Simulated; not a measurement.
Ra4+, configuration [Hg] 6p4.

Method: Dirac Kohn-Sham, PBE, spin-unpolarised, spherical densities, point nucleus; open shells are shared between the two j in proportion to 2j + 1; computed with a radial shooting solver on a logarithmic mesh with Libxc functionals.

Energy parts (eV):
| part | energy |
|---|---|
| total | -681558.09 |
| kinetic | 817629.80 |
| electron-nucleus | -1741170.88 |
| Hartree | 253970.62 |
| exchange-correlation | -11987.64 |

Orbitals (lengths in bohr, moments of r in powers of bohr; <r^-3> diverges for s and p1/2):
[
 {"orbital": "1s1/2", "occ.": "2", "eigenvalue (eV)": "-104061.5", "<r^2>": "0.0002958", "<r^-3>": "-", "<1/r>": "113.8"},
 {"orbital": "2s1/2", "occ.": "2", "eigenvalue (eV)": "-19134.38", "<r^2>": "0.004392", "<r^-3>": "-", "<1/r>": "28.49"},
 {"orbital": "2p1/2", "occ.": "2", "eigenvalue (eV)": "-18420.64", "<r^2>": "0.003055", "<r^-3>": "-", "<1/r>": "28.40"},
 {"orbital": "2p3/2", "occ.": "4", "eigenvalue (eV)": "-15343.92", "<r^2>": "0.004227", "<r^-3>": "30080", "<1/r>": "21.65"},
 {"orbital": "3s1/2", "occ.": "2", "eigenvalue (eV)": "-4773.628", "<r^2>": "0.02841", "<r^-3>": "-", "<1/r>": "10.40"},
 {"orbital": "3p1/2", "occ.": "2", "eigenvalue (eV)": "-4450.690", "<r^2>": "0.02565", "<r^-3>": "-", "<1/r>": "10.30"},
 {"orbital": "3p3/2", "occ.": "4", "eigenvalue (eV)": "-3750.289", "<r^2>": "0.03185", "<r^-3>": "7319", "<1/r>": "8.523"},
 {"orbital": "3d3/2", "occ.": "4", "eigenvalue (eV)": "-3232.427", "<r^2>": "0.02405", "<r^-3>": "1296", "<1/r>": "8.426"},
 {"orbital": "3d5/2", "occ.": "6", "eigenvalue (eV)": "-3087.270", "<r^2>": "0.02571", "<r^-3>": "1022", "<1/r>": "8.052"},
 {"orbital": "4s1/2", "occ.": "2", "eigenvalue (eV)": "-1199.368", "<r^2>": "0.1334", "<r^-3>": "-", "<1/r>": "4.445"},
 {"orbital": "4p1/2", "occ.": "2", "eigenvalue (eV)": "-1056.114", "<r^2>": "0.1340", "<r^-3>": "-", "<1/r>": "4.332"},
 {"orbital": "4p3/2", "occ.": "4", "eigenvalue (eV)": "-877.7986", "<r^2>": "0.1628", "<r^-3>": "1879", "<1/r>": "3.719"},
 {"orbital": "4d3/2", "occ.": "4", "eigenvalue (eV)": "-647.7574", "<r^2>": "0.1647", "<r^-3>": "308.3", "<1/r>": "3.533"},
 {"orbital": "4d5/2", "occ.": "6", "eigenvalue (eV)": "-614.6509", "<r^2>": "0.1741", "<r^-3>": "237.0", "<1/r>": "3.402"},
 {"orbital": "4f5/2", "occ.": "6", "eigenvalue (eV)": "-313.5680", "<r^2>": "0.1748", "<r^-3>": "56.31", "<1/r>": "3.112"},
 {"orbital": "4f7/2", "occ.": "8", "eigenvalue (eV)": "-305.3352", "<r^2>": "0.1798", "<r^-3>": "52.98", "<1/r>": "3.063"},
 {"orbital": "5s1/2", "occ.": "2", "eigenvalue (eV)": "-278.8169", "<r^2>": "0.5990", "<r^-3>": "-", "<1/r>": "1.929"},
 {"orbital": "5p1/2", "occ.": "2", "eigenvalue (eV)": "-225.5965", "<r^2>": "0.6619", "<r^-3>": "-", "<1/r>": "1.814"},
 {"orbital": "5p3/2", "occ.": "4", "eigenvalue (eV)": "-186.4217", "<r^2>": "0.8080", "<r^-3>": "410.4", "<1/r>": "1.591"},
 {"orbital": "5d3/2", "occ.": "4", "eigenvalue (eV)": "-109.2598", "<r^2>": "1.080", "<r^-3>": "53.11", "<1/r>": "1.357"},
 {"orbital": "5d5/2", "occ.": "6", "eigenvalue (eV)": "-103.6588", "<r^2>": "1.147", "<r^-3>": "40.27", "<1/r>": "1.310"},
 {"orbital": "6s1/2", "occ.": "2", "eigenvalue (eV)": "-69.8451", "<r^2>": "2.935", "<r^-3>": "-", "<1/r>": "0.8121"},
 {"orbital": "6p1/2", "occ.": "1.33333", "eigenvalue (eV)": "-54.8360", "<r^2>": "3.633", "<r^-3>": "-", "<1/r>": "0.7230"},
 {"orbital": "6p3/2", "occ.": "2.66667", "eigenvalue (eV)": "-48.1028", "<r^2>": "4.424", "<r^-3>": "70.38", "<1/r>": "0.6445"},
 {"orbital": "5f5/2", "occ.": "0", "eigenvalue (eV)": "-29.9506", "<r^2>": "3.466", "<r^-3>": "3.366", "<1/r>": "0.7647"},
 {"orbital": "5f7/2", "occ.": "0", "eigenvalue (eV)": "-29.4897", "<r^2>": "3.587", "<r^-3>": "3.113", "<1/r>": "0.7501"},
 {"orbital": "7s1/2", "occ.": "0", "eigenvalue (eV)": "-27.4401", "<r^2>": "12.28", "<r^-3>": "-", "<1/r>": "0.3885"}
]

The highest occupied level is 6p3/2 at -48.103 eV. The density falls to 0.001 e/bohr^3 at r = 3.56 bohr.

The calculation behind this took 0.19 s on one thread (processor not recorded).
